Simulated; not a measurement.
Two isomers of C4H10Si: A = `C/C=C\C[SiH3]`, B = `C[Si]C(C)C`.

Gas-phase electronic energies from the program, PBE0-D4/def2-TZVP geometries. CCSD(T)/CBS adds triple-zeta CCSD(T) − MP2 to the extrapolated MP2 energy (def2 sets, frozen cores). Functionals use def2-TZVPP. B3LYP here is the variant with VWN-RPA as its local correlation; programs differ in this. One conformer a species, not always the lowest.

Question: Which isomer does CCSD(T)/CBS put lower? Give the gap. (Best estimate.)

Answer: Computed: A, by 16.8 kcal/mol.

Question: Give E(B) − E(A) in kcal/mol with HF/def2-TZVPP, PBE0-D4, CCSD/def2-TZVPP, B3LYP, ωB97M-V, PBE-D4, B2PLYP. (Estimate.)

Answer: the program gave: HF/def2-TZVPP 23.3, PBE0-D4 16.2, CCSD/def2-TZVPP 16.6, B3LYP 19.3, ωB97M-V 15.0, PBE-D4 15.8, B2PLYP 18.8. None reverses the order clearly.

Largest T1 diagnostic: 0.011.

The D4 term adds −1.3 kcal/mol with B3LYP and −0.6 kcal/mol with PBE0; it sums over pairs of atoms, weighted by their polarisabilities, and B3LYP, whose exchange is more repulsive, gets the larger term. In def2-TZVPP, CCSD(T) changes the Hartree–Fock value by −6.7 kcal/mol (the triples alone add −0.0 kcal/mol) and MP2 changes it by −5.7 kcal/mol.

Wall times of runs on species here (15 atoms): PBE-D4/def2-TZVPP single point (2 runs), 3.1 to 3.8 s each; CCSD(T)/def2-TZVPP single point (2 runs), 6.8 to 18 min each. They ran on 4 threads of Arm Neoverse V1 or Intel Xeon at 2.6 GHz. The hosts were shared, so the times are rough. The program was a development build.
